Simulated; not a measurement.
Reactions of BClFHSe, SMILES `FB(Cl)[SeH]`.

Calculated with an electronic-structure code (gas phase, PBE0-D4/def2-TZVP geometries, no zero-point term in ΔE). CCSD(T)/CBS adds triple-zeta CCSD(T) − MP2 to the extrapolated MP2 energy (def2 sets, frozen cores). This one scheme is used for every species. DFT in def2-TZVPP. B3LYP here is the variant with VWN-RPA as its local correlation; programs differ in this. For Se outer-core shells are correlated without core-valence functions, which leaves a few kJ/mol of doubt a bond. Scalar relativity is left out up to krypton. Each species was taken in one conformer, which may not be the lowest.

```csv
reaction,CCSD(T)/CBS(def2) (kJ/mol)
`FB(Cl)[SeH]` + `C=N` → `C=NB(F)Cl` + H₂Se,?
`FB(Cl)[SeH]` + CH₄ → `CB(F)[SeH]` + HCl,75
`FB(Cl)[SeH]` + CH₄ → `CB(Cl)[SeH]` + H–F,?
`FB(Cl)[SeH]` + `OC(F)(F)F` → `FB(Cl)OC(F)(F)F` + H₂Se,-42
`FB(Cl)[SeH]` + HCl → `ClB(Cl)[SeH]` + H–F,46
`FB(Cl)[SeH]` + SiH₄ → `[SiH3]B(Cl)[SeH]` + H–F,129
`FB(Cl)[SeH]` + NH₃ → `NB(F)[SeH]` + HCl,-28
```

**Question.** Fill in the missing values. (Best estimate.)

**Answer.** Computed: `FB(Cl)[SeH]` + `C=N` → `C=NB(F)Cl` + H₂Se: -10.2 kJ/mol; `FB(Cl)[SeH]` + CH₄ → `CB(Cl)[SeH]` + H–F: +116.0 kJ/mol.

Largest T1 diagnostic: 0.013, for `C=NB(F)Cl`.

Wall-clock times of runs on species here: PBE0-D4/def2-TZVP vibrational analysis (15 runs), 1.2 s to 1.8 min each. They ran on 2 to 4 threads of various AMD EPYC and Arm Neoverse processors (where recorded), plus one NVIDIA H100 GPU for one of the runs. Some shared hosts and GPUs; development build.
